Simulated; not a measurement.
Fractional charge and spin in the 6p shell of berkelium: the spin-up occupation runs from 2 to 3 and the spin-down occupation from 2 to 3; the fullest corner is Bk, [Hg] 5f(up 4.5, down 4.5) 7s2 6p(up 3, down 3). Calculated with a radial shooting solver on a logarithmic mesh with Libxc functionals: scalar-relativistic Kohn-Sham, PBE, spin-polarised, spherical densities, finite nucleus; Fermi nuclear charge, rms radius of each element as measured or else 0.836 A^(1/3) + 0.57 fm. Energy (eV) minus the two flat planes that join the four corners (they meet along the diagonal where the two added fractions sum to one electron); zero is where a piecewise linear energy would lie.

\begin{tabular}{lrrrrr}
down \ up & 2 & 2.25 & 2.5 & 2.75 & 3 \\ \hline
2 & 0.000 & -1.023 & -1.356 & -1.010 & 0.000 \\
2.25 & -1.023 & -1.309 & -0.919 & 0.135 & -0.916 \\
2.5 & -1.356 & -0.919 & 0.180 & -0.828 & -1.208 \\
2.75 & -1.010 & 0.135 & -0.828 & -1.164 & -0.894 \\
3 & 0.000 & -0.916 & -1.208 & -0.894 & 0.000 \\
\end{tabular}

Corners above the fullest one (they belong to Bk+ and the next ion): (up 3, down 2) 28.403 eV, (up 2, down 3) 28.403 eV, (up 2, down 2) 67.813 eV. With half an added electron in each spin the energy lies 0.180 eV from the planes, and with half an added electron in spin up alone -1.356 eV. The planes are only a guide here: the flat-plane condition holds for ground states with one frontier orbital, while this shell lies below other occupied shells, so the corners above the fullest one are inner-hole states and not the ground states of those ions.

Time and hardware: 15 timed runs behind this needed 0.48 to 0.52 s of wall time each (median 0.49 s), on one thread (processor not recorded).
